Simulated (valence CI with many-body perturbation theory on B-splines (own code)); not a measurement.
## From CI to CI+MBPT in Pa⁷⁷⁺

Computed by relativistic CI+MBPT: four valence electrons over a frozen Dirac-Fock core [Ne], radial functions for each j: 11 s, 11 p, 9 d, 7 f, 5 g, 2 h, 1 i, with the one-electron correlation potential Σ1 (screened to all orders), the two-electron term Σ2, the three-electron term Σ3, Breit, model QED; selected single and double excitations, second order for the rest (own B-spline code, finite nucleus).

No measured spectrum was set against this ion. As an estimate, large intervals hold to a few tenths of a per cent, small ones and those within an open d or f shell to about a per cent.

Each rung adds one term. CI alone is the Dirac-Coulomb CI over the frozen core; QED comes last and gives the full result, which names the levels. Energies are above (3s^2 3p1/2^2) J=0 on the same rung, in × 10³ cm⁻¹.

Levels are named by their leading jj configuration (3d3/2^4 stands for four electrons in 3d with j = 3/2), which in mixed levels can hold well under half, so a name can repeat and another be missing. Letters in brackets count levels of one name in rising energy.

```tsv
Level	CI alone	+ Σ1	+ Σ2	+ Σ3	+ Breit	Full
(3s^2 3p1/2 3p3/2) J=1	7938.3	7941.1	7943.2	7943.2	7850.9	7855.3
(3s^2 3p1/2 3p3/2) J=2	8038.7	8041.5	8043.2	8043.2	7942.8	7947.1
(3s 3p1/2^2 3p3/2) J=2	9891.1	9891.2	9892.2	9892.8	9864.8	9793.4
(3s 3p1/2^2 3p3/2) J=1	10145	10145	10144	10144	10104	10046
(3s^2 3p1/2 3d3/2) J=2	10287	10287	10287	10286	10178	10163
(3s^2 3p1/2 3d3/2) J=1	10799	10799	10792	10791	10711	10680
(3s^2 3p1/2 3d5/2) J=2	12228	12231	12228	12227	12090	12079
(3s^2 3p1/2 3d5/2) J=3	12263	12266	12264	12262	12112	12102
(3s 3p1/2^2 3d3/2) J=1	12272	12270	12268	12267	12242	12150
(3s 3p1/2^2 3d3/2) J=2	12360	12358	12356	12355	12323	12231
(3s 3p1/2^2 3d5/2) J=3	14184	14183	14180	14179	14106	14018
(3s 3p1/2^2 3d5/2) J=2	14329	14329	14325	14324	14256	14168
(3s^2 3p3/2^2) J=2	16053	16058	16062	16062	15877	15885
(3s^2 3p3/2^2) J=0	16256	16262	16265	16265	16089	16097
(3s 3p1/2 3p3/2^2) J=2 [a]	17702	17705	17709	17710	17592	17527
(3s 3p1/2 3p3/2^2) J=3	17926	17929	17932	17932	17800	17734
(3s 3p1/2 3p3/2^2) J=0	17998	18001	18005	18005	17886	17829
(3s 3p1/2 3p3/2^2) J=2 [b]	18158	18161	18162	18162	18015	17968
(3s 3p1/2 3p3/2^2) J=1 [a]	18176	18179	18181	18181	18047	17994
```

Q: How does the ionisation energy move along the ladder, and which term matters most?

A: CI alone 11121, + Σ1 11122, + Σ2 11123, + Σ3 11122, + Breit 11100, + QED 11099 eV. The largest step is Breit, -22 eV. NIST lists 11100 ± 120 eV (theoretical).

Cost: the calculation behind this took 3.7 min on one thread of Arm Neoverse V1. The host was shared with other jobs, which can slow a run.
